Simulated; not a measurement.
Program: an electronic-structure code. Geometries: PBE0-D4/def2-TZVP. ΔE: electronic, gas phase. CCSD(T)/CBS adds triple-zeta CCSD(T) − MP2 to the extrapolated MP2 energy (def2 sets, frozen cores). Double bonds are as drawn, so ΔE can hold a change between cis and trans. DFT in def2-TZVPP. Each species was taken in one conformer, which may not be the lowest.

Reaction (formal exchange of groups at the Si–N bond): `O/C=N/[SiH2]Cl` + `CC#CCF` → `CC#C[SiH2]Cl` + `O/C=N/CF`

`O/C=N/[SiH2]Cl`:

```xyz
9

O    -1.383    1.557   -1.309
C    -0.558    0.982   -0.435
N    -0.299   -0.247   -0.437
Si    0.730   -1.113    0.613
Cl    1.614    0.101    2.036
H    -1.706    0.858   -1.896
H    -0.160    1.728    0.259
H    -0.057   -2.133    1.338
H     1.819   -1.734   -0.170
```

`CC#CCF`:

```xyz
10

C     1.271    0.075    1.621
C     0.390    0.006    0.474
C    -0.347   -0.043   -0.474
C    -1.226   -0.116   -1.625
F    -2.256    0.805   -1.538
H     1.245   -0.854    2.195
H     0.969    0.889    2.285
H     2.304    0.258    1.313
H    -1.677   -1.110   -1.704
H    -0.673    0.091   -2.546
```

`CC#C[SiH2]Cl`:

Cartesian coordinates in Å:
```
C 1.167 0.484 -1.865
C 0.395 0.206 -0.674
C -0.248 -0.030 0.322
Si -1.210 -0.377 1.809
Cl -0.528 -2.097 2.703
H 0.605 0.214 -2.763
H 2.098 -0.087 -1.861
H 1.418 1.545 -1.925
H -1.063 0.725 2.786
H -2.634 -0.583 1.466
```

`O/C=N/CF`:

```xyz
9

O    -1.585    1.610   -0.043
C    -0.454    0.901   -0.099
N    -0.427   -0.332    0.140
C     0.782   -1.056    0.073
F     1.889   -0.291   -0.271
H    -2.293    0.998    0.201
H     0.399    1.521   -0.370
H     0.994   -1.505    1.048
H     0.694   -1.846   -0.680
```

```
         level  ΔE (kcal/mol)
       ωB97X-V            7.0
        r2SCAN            6.8
 HF/def2-TZVPP            7.7
MP2/def2-TZVPP            7.2
```

**Question.** What does CCSD(T)/CBS give? (Best estimate.)

**Answer.** Computed: +6.9 kcal/mol. The listed levels differ from it by 0.1, -0.1, 0.8, 0.3 kcal/mol.

Largest T1 diagnostic among the species: 0.013.

CCSD(T)/CBS has its own doubt, a few kJ/mol and more with outer-core shells, so smaller differences from it don't rank the levels.

Wall-clock times of runs on species here (9 to 10 atoms): PBE0-D4/def2-TZVPP single point (4 runs), 2 to 3.2 s each on 2 to 4 threads; wB97X-V/def2-TZVPP single point (4 runs), 4.9 to 9 s each on 2 to 4 threads; PBE0-D4/def2-TZVP relaxation (4 runs), 24 to 29 s each on 2 to 4 threads; CCSD(T)/def2-TZVPP single point (4 runs), 58 s to 2.3 min each on 2 to 4 threads; PBE0-D4/def2-TZVP vibrational analysis (2 runs), 2.2 to 4.5 min each on 2 threads. They ran on Arm Neoverse V1 or Intel Xeon Platinum 8375C (where recorded). Some hosts were shared, so the times are rough. The program was a development build.
